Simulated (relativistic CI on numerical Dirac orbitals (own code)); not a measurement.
# Hyperfine structure of Pa34+, mass number 231

Calculated at this level of theory: Dirac-Coulomb-Breit CI, separate exchange-only KLI orbitals for each configuration, a model potential for QED, unscaled Slater integrals (own radial code, finite nucleus).

Configurations in the expansion (outside the closed core [Ar] 3d10): 4s2.4p6.4d10.4f11, 4s2.4p6.4d10.4f10.5s, 4s2.4p6.4d9.4f12, 4s2.4p6.4d10.4f9.5s2, 4s2.4p6.4d8.4f13, 4s2.4p6.4d10.4f10.5p, 4s2.4p5.4d10.4f12, 4s2.4p6.4d10.4f10.5d, 4s.4p6.4d10.4f12, 4s2.4p4.4d10.4f13, 4s2.4p5.4d9.4f13, 4p6.4d10.4f13, 4s.4p6.4d9.4f13, 4s.4p6.4d10.4f11.5s, 4s.4p5.4d10.4f13, 4s.4p6.4d10.4f11.6s. Levels of other configurations are missing.

Nuclear spin I = 3/2, μ = 1.99 μN, Q = -1.72 b (tables of Stone and Pyykkö). The electronic factors are computed for point nuclear moments, without core polarisation or the Bohr-Weisskopf and QED corrections.

```
                     Level   E (eV)  A (MHz)  B (MHz)
4s2.4p6.4d10.4f11 4I°_15/2   0.0000     7346    10100
4s2.4p6.4d10.4f11 2H°_11/2   5.6515     7502      489
4s2.4p6.4d10.4f11 4I°_13/2   9.8904     8442     7620
 4s2.4p6.4d10.4f11 2D°_5/2  11.3917     7456    13200
4s2.4p6.4d10.4f11 2K°_15/2  16.5230     8634    22800
 4s2.4p6.4d10.4f11 4G°_9/2  17.6699     7127     3790
```

Levels with J = 0, under 50 % of one LS term, or S terms without an open s electron are left out. Small factors come from cancelling terms and can be off by tens of per cent or more.

At this charge energies of transitions that change n are usually good to better than 1 %, and those within a shell (Δn = 0) to a few per cent. Terms inside the open d or f shell come out 10 to 20 % too wide with unscaled integrals.

Task: Give the hyperfine levels of 4s2.4p6.4d10.4f11 4I°_15/2 relative to its centre of gravity.

Result: With K = F(F + 1) − I(I + 1) − J(J + 1), E = AK/2 + B[¾K(K + 1) − I(I + 1)J(J + 1)]/[2I(2I − 1)J(2J − 1)]: F = 6: -89980, F = 7: -44620, F = 8: 12990, F = 9: 85170 MHz.

LS names give the leading component of a level, which can be under half, so a name can repeat, a term be missing and a line seem to break the LS rules.

The calculation behind this needed 1.4 s (wall time) on one thread (processor not recorded).
